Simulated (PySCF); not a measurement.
Input for PySCF:
```python
from pyscf import gto, scf, solvent

mol = gto.Mole()
mol.atom = '''
    Te   -0.00000000   -0.00000000   -1.30099916
    Te    0.00000000    0.00000000    1.30099916
'''
mol.basis = 'def2-svpd'
mol.ecp = {'Te': 'def2-svpd'}
mol.spin = 2
mol.verbose = 4
mol.build()

mf = scf.UHF(mol)
mf = mf.PCM()
mf.with_solvent.method = 'IEF-PCM'
mf.with_solvent.eps = 78.3553
mf.kernel()
```

Give the <S^2> at the level HF/def2-SVPD, IEF-PCM(water) (PySCF).

2.050

What is the computed number of basis functions (HF/def2-SVPD, IEF-PCM(water))?

70

Predict the total energy from HF/def2-SVPD, IEF-PCM(water).

-534.0258 Eh

What is the computed nuclear repulsion energy (HF/def2-SVPD, IEF-PCM(water))?

117.1431 Eh

These values belong to the state on which the SCF converged, which isn't shown to be the lowest.
